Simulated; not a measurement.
Computed with an electronic-structure code on PBE0-D4/def2-TZVP structures; ΔE is electronic, products minus reactants. CCSD(T)/CBS is the MP2 limit (def2-TZVPP, def2-QZVPP) plus CCSD(T) − MP2 in def2-TZVPP, frozen cores. This one scheme is used for every species. DFT in def2-TZVPP. HSE06 is defined as in plane-wave codes. For Li outer-core shells are correlated without core-valence functions, which leaves a few kJ/mol of doubt a bond. Each species was taken in one conformer, which may not be the lowest.

Reaction (substitution at a C–B bond): `CB(N)F` + `[Li][SH]` → `[Li][S]C` + `NBF`

`CB(N)F`:

Z-matrix (Å, degrees):
```
C
B 1 1.566
H 1 1.094 2 110.2
H 1 1.091 2 113.8 3 -121.5
H 1 1.094 2 110.2 3 116.9
N 2 1.396 1 124.5 3 121.2
F 2 1.347 1 118.6 3 -58.8
H 6 1.006 2 122.4 1 -180.0
H 6 1.003 2 123.0 1 0.0
```

`[Li][SH]`:

Z-matrix (Å, degrees):
```
S
Li 1 2.139
H 1 1.344 2 95.9
```

`[Li][S]C`:

```xyz
6

Li    1.478    2.112   -0.365
S    -0.400    1.261    0.185
C    -0.275   -0.553    0.060
H     0.525   -0.953    0.686
H    -1.215   -0.989    0.403
H    -0.112   -0.878   -0.969
```

`NBF`:

```xyz
6

N     0.384   -0.453    0.421
B    -0.350    0.442   -0.347
F    -0.679    0.111   -1.600
H     0.657   -0.254    1.366
H     0.684   -1.351    0.078
H    -0.695    1.504    0.082
```

| level | ΔE (kJ/mol) | difference from CCSD(T)/CBS |
| --- | --- | --- |
| PBE-D4 | 84.3 | -3.1 |
| CAM-B3LYP-D4 | 88.9 | 1.5 |
| B2PLYP | 85.5 | -1.9 |
| r2SCAN0 | 92.1 | 4.7 |
| HSE06 | 87.4 | 0.0 |
| RPA@PBE/def2-TZVPP | 83.3 | -4.1 |
| HF/def2-SVP | 92.4 | 5.0 |
| CCSD(T)/def2-TZVPP | 88.7 | 1.3 |
| MP2/def2-QZVPP | 86.2 | -1.2 |
| HF/CBS(def2) | 87.1 | -0.3 |
| CCSD(T)/CBS | 87.4 | 0 |

Largest T1 diagnostic among the species: 0.012.

From PBE to PBE0 (25 % exact exchange), in def2-TZVPP and without D4, ΔE moves by +3.4 kJ/mol. Leaving LDA and LC-ωPBE aside and taking each functional with its dispersion term where it has one, the values, not all of them listed here, spread over 15.1 kJ/mol, from BLYP-D4 to B97M-V. LDA lies +9.2 kJ/mol from PBE without D4.

CCSD(T)/CBS has its own doubt, a few kJ/mol and more with outer-core shells, so smaller differences from it don't rank the levels.

Wall-clock times of runs on species here (3 to 9 atoms): CCSD(T)/def2-SVP single point (4 runs), 0.25 to 4 s each; PBE0-D4/def2-TZVPP single point (4 runs), 0.45 to 2.8 s each; CAM-B3LYP-D4/def2-TZVPP single point (4 runs), 0.55 to 3.2 s each; B97M-V/def2-TZVPP single point (4 runs), 1.1 to 6.5 s each; MP2/def2-QZVPP single point, 13 s; CCSD(T)/def2-QZVPP single point (3 runs), 4.6 s to 5.2 min each. They ran on 2 threads of AMD EPYC 7R13 (where recorded). Some hosts were shared, and the program was a development build.
